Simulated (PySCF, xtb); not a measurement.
Ga(F)2(OH)(SH2) (F2GaH3OS), SMILES S.[F][Ga]([F])[OH] (of its parts, which are bonded in the computed structure), neutral, multiplicity 1. The values are those of a single conformer.

Harmonic wavenumbers (cm⁻¹) from GFN2-xTB (xtb) at its own minimum, in rising order: 30, 72, 110, 138, 148, 172, 212, 253, 427, 467, 484, 499, 534, 659, 1099, 2369, 2381, 3652.

**Question.** What does PBE-D3(BJ)/def2-SVP (PySCF 2.14.0) give at its own minimum? (Estimate from the structure and the level; the computed values follow.)

**Answer.** 52, 97, 145, 158, 180, 190, 206, 239, 413, 453, 613, 688, 701, 836, 1144, 2583, 2614, 3732. Paired by order, the mean absolute difference is 80 cm⁻¹ and the zero-point energies are 19.6 and 21.5 kcal/mol.
